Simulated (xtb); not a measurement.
xtb input (GFN2-xTB):

```bash
xtb mol.xyz --gfn 2 --sp --chrg -1 --uhf 0
```
mol.xyz:
```
6

B     -0.27022806    -0.66963628     0.31892411
H     -1.17342216    -1.47140610     0.40207577
O      0.82618180    -1.03693406     1.13523972
H      1.52048099    -0.37518832     1.04024732
P     -0.26875362     0.85399829    -0.72281691
H     -1.57406871     0.68027390    -1.27660778
```

End of the output:

```
         :::::::::::::::::::::::::::::::::::::::::::::::::::::
         ::                     SUMMARY                     ::
         :::::::::::::::::::::::::::::::::::::::::::::::::::::
         :: total energy              -9.571311130255 Eh    ::
         :: gradient norm              0.041463070542 Eh/a0 ::
         :: HOMO-LUMO gap              3.767359190173 eV    ::
         ::.................................................::
         :: SCC energy                -9.622509348141 Eh    ::
         :: -> isotropic ES            0.173995532051 Eh    ::
         :: -> anisotropic ES          0.003142745450 Eh    ::
         :: -> anisotropic XC          0.002076928853 Eh    ::
         :: -> dispersion             -0.002948326991 Eh    ::
         :: repulsion energy           0.051198217886 Eh    ::
         :: add. restraining           0.000000000000 Eh    ::
         :: total charge              -1.000000000000 e     ::
         :::::::::::::::::::::::::::::::::::::::::::::::::::::

           -------------------------------------------------
          |                Property Printout                |
           -------------------------------------------------

    * Orbital Energies and Occupations

         #    Occupation            Energy/Eh            Energy/eV
      -------------------------------------------------------------
         1        2.0000           -0.5029788             -13.6867
         2        2.0000           -0.4040896             -10.9958
         3        2.0000           -0.3900708             -10.6144
         4        2.0000           -0.3230019              -8.7893
         5        2.0000           -0.2927886              -7.9672
         6        2.0000           -0.2720160              -7.4019
         7        2.0000           -0.2317574              -6.3064
         8        2.0000           -0.1741623              -4.7392
         9        2.0000           -0.1378374              -3.7507 (HOMO)
        10                          0.0006105               0.0166 (LUMO)
        11                          0.0265318               0.7220
Note: The following floating-point exceptions are signalling: IEEE_UNDERFLOW_FLAG IEEE_DENORMAL
normal termination of xtb
        12                          0.1489892               4.0542
        13                          0.1829154               4.9774
        14                          0.1944353               5.2909
        15                          0.2885923               7.8530
        16                          0.3242806               8.8241
        17                          0.5133742              13.9696
        18                          0.5337466              14.5240
        19                          0.6874138              18.7055
        20                          1.0663472              29.0168
      -------------------------------------------------------------
                  HL-Gap            0.1384479 Eh            3.7674 eV
             Fermi-level           -0.0686135 Eh           -1.8671 eV

     #   Z          covCN         q      C6AA      α(0)
     1   5 B        2.662     0.408    15.835     6.698
     2   1 H        0.921    -0.207    11.371     5.274
     3   8 O        1.594    -0.539    23.788     6.582
     4   1 H        0.805     0.264     0.840     1.439
     5  15 P        1.935    -0.937   235.231    28.974
     6   1 H        0.975     0.011     2.863     2.644

 Mol. C6AA /au·bohr⁶  :        897.168033
 Mol. C8AA /au·bohr⁸  :      32705.469013
 Mol. α(0) /au        :         51.611510

Wiberg/Mayer (AO) data.
largest (>0.10) Wiberg bond orders for each atom

 ---------------------------------------------------------------------------
     #   Z sym  total        # sym  WBO       # sym  WBO       # sym  WBO
 ---------------------------------------------------------------------------
     1   5 B    3.380 --     5 P    1.361     3 O    1.071     2 H    0.931
     2   1 H    0.957 --     1 B    0.931
     3   8 O    2.046 --     1 B    1.071     4 H    0.915
     4   1 H    0.930 --     3 O    0.915
     5  15 P    2.401 --     1 B    1.361     6 H    0.980
     6   1 H    1.000 --     5 P    0.980
 ---------------------------------------------------------------------------

Topologies differ in total number of bonds
Writing topology from bond orders to xtbtopo.mol

molecular dipole:
                 x           y           z       tot (Debye)
 q only:        0.611      -0.568       0.703
   full:        0.597      -0.809       0.861       3.365
molecular quadrupole (traceless):
                xx          xy          yy          xz          yz          zz
 q only:        4.022       1.234      -3.655      -0.990       6.083      -0.367
  q+dip:        5.711       1.913      -4.800      -0.629       7.276      -0.910
   full:        5.977       1.373      -5.312      -0.189       7.435      -0.664

           -------------------------------------------------
          | TOTAL ENERGY               -9.571311130255 Eh   |
          | GRADIENT NORM               0.041463070542 Eh/α |
          | HOMO-LUMO GAP               3.767359190173 eV   |
           -------------------------------------------------

------------------------------------------------------------------------
------------------------------------------------------------------------
 total:
 SCF:
```
